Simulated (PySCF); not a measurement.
These are PBE-D3(BJ)/def2-TZVP // B3LYP-D3(BJ)/def2-SVP in PySCF values and carry that method's errors. Isolated molecules, 0 K electronic values unless said otherwise. One relaxed conformer stands for a flexible species; it need not be the lowest. Excitations are Tamm–Dancoff values on a coarser integration grid. The basis has no diffuse functions, so Rydberg states are missing or too high.

Reference species: [In(Cl)3(NH3)] (neutral, multiplicity 1).

```yaml
S1–T1 gap (TDA): 0.27 eV
S1 oscillator strength: 0.000
HOMO–LUMO gap: 4.39 eV
```

Changed species: [In(Cl)3(CH3OH)] (adduct with CH3OH; the reference has adduct with NH3).

Give the shifts of the S1–T1 gap (TDA), S1 oscillator strength and HOMO–LUMO gap.

the S1–T1 gap (TDA) is nearly the same; the S1 oscillator strength stays essentially unchanged; the HOMO–LUMO gap falls by 0.12 eV, to 4.27 eV.
